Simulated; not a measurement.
The first iterations of a band of C2H6AlCl + H2 (12 atoms, charge 0, multiplicity 1).

Method: RKS B3LYP-D4/6-31G*.

```json
{
  "movable images": "7",
  "climbing image": "yes",
  "spring": "5.0 eV/Å²",
  "optimiser": "quadratic models (default)",
  "start path": "through a guess of the saddle point",
  "force threshold": "0.05 eV/Å",
  "iteration limit": "47",
  "end points": "relaxed"
}
```

First end point:

```xyz
12
Properties=species:S:1:pos:R:3
Al -0.001 -0.290 -0.018
Cl -0.020 -0.841 2.048
C 1.752 -0.110 -0.862
H 2.091 -1.077 -1.258
H 1.731 0.591 -1.705
H 2.514 0.229 -0.152
C -1.749 -0.096 -0.871
H -2.278 -1.058 -0.899
H -2.389 0.596 -0.310
H -1.674 0.272 -1.901
H 0.100 2.661 0.485
H 0.078 2.386 1.176
```

Last end point:

```xyz
12
Properties=species:S:1:pos:R:3
Al 0.024 0.796 -0.503
Cl 0.003 0.086 2.229
C 1.727 -0.069 -0.983
H 1.676 -1.164 -0.919
H 2.009 0.172 -2.018
H 2.557 0.263 -0.347
C -1.712 0.003 -0.987
H -1.713 -1.092 -0.894
H -2.535 0.390 -0.374
H -1.966 0.226 -2.034
H 0.057 2.316 0.011
H 0.027 1.338 2.552
```

| iteration | highest image above the first end (eV) | largest band force component (eV/Å) |
| --- | --- | --- |
| 1 | 2.323 | 3.098 |
| 2 | 1.718 | 2.033 |
| 3 | 1.702 | 0.709 |

**Question.** Does the band converge within its limit, and where does its top end?

**Answer.** The run converged. It ended after 10 iterations with the highest image 1.672 eV above the first end. A vibrational analysis at the climbing image gives one clearly imaginary mode, 383i cm⁻¹: a first-order saddle point. The orbitals stay closed-shell, which can raise the energy where a bond breaks towards radicals; this wasn't checked here.

Run time: 7.2 min on 2 threads of Intel(R) Xeon(R) Processor @ 2.50GHz (Skylake/Cascade Lake), with other jobs on the host, peak memory 0.19 GiB.
